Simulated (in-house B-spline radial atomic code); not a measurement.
Radial electron density of Bk V (Bk4+), [Xe] (4f5/2)5 (4f7/2)8 5d10 (5f5/2)6 (5f7/2)1 6s2 6p6 (10p1/2)1. All numbers are computed (Dirac-Hartree-Fock, average of the jj configuration; Fermi nucleus of rms radius 5.81532 fm) with an all-electron radial atomic-structure program (B-spline basis), not measured.

Columns: r (bohr), 4πr²n(r) (electrons per bohr), bar.

```
0.000267     5.09 #
0.000347    7.444 ##
 0.00045    10.72 ##
0.000584    15.29 ####
0.000757    21.52 #####
0.000982    29.95 #######
 0.00127    40.91 #########
 0.00165    55.17 #############
 0.00214    72.58 #################
 0.00278     92.9 #####################
 0.00361    114.5 ###########################
 0.00468    134.6 ###############################
 0.00607    149.5 ###################################
 0.00787    155.3 ####################################
  0.0102    150.8 ###################################
  0.0132    140.4 ################################
  0.0172    135.1 ###############################
  0.0223    146.4 ##################################
  0.0289    172.1 ########################################
  0.0375    190.1 ############################################
  0.0486    179.3 #########################################
  0.0631    156.6 ####################################
  0.0818      164 ######################################
   0.106    186.9 ###########################################
   0.138    162.5 ######################################
   0.179      120 ############################
   0.232    129.1 ##############################
     0.3    129.4 ##############################
    0.39    78.36 ##################
   0.506    49.36 ###########
   0.656    45.84 ###########
   0.851    32.61 ########
     1.1    19.84 #####
    1.43    11.74 ###
    1.86    4.947 #
    2.41    1.177 
    3.12   0.1226 
    4.05  0.04339 
    5.26  0.01582 
    6.82  0.04879 
    8.84  0.02337 
    11.5  0.09394 
    14.9   0.1128 
    19.3 0.009523 
      25 6.858e-05 
    32.5 2.378e-08 
    42.1 1.247e-14
```

On this grid the curve has 6 maxima, near 0.00787, 0.0375, 0.106, 0.3, 6.82, 14.9 bohr.

The 5f5/2 radial function P(r) = rR(r), positive near the nucleus, with its small component Q(r) (sign convention: Q ≈ (P' + κP/r)/2c):

```csv
r (bohr),P,Q
0.0172,0.001619,0.001935
0.0289,0.00897,0.006533
0.0486,0.04346,0.01835
0.0818,0.1664,0.0383
0.138,0.4336,0.04906
0.232,0.5779,0.02293
0.39,-0.004119,-0.01758
0.656,-0.9343,-0.02199
1.1,-0.9511,-0.006449
1.86,-0.3612,-0.000157
3.12,-0.0456,0.0001321
```

The calculation behind this took 2.2 s on one thread (processor not recorded).
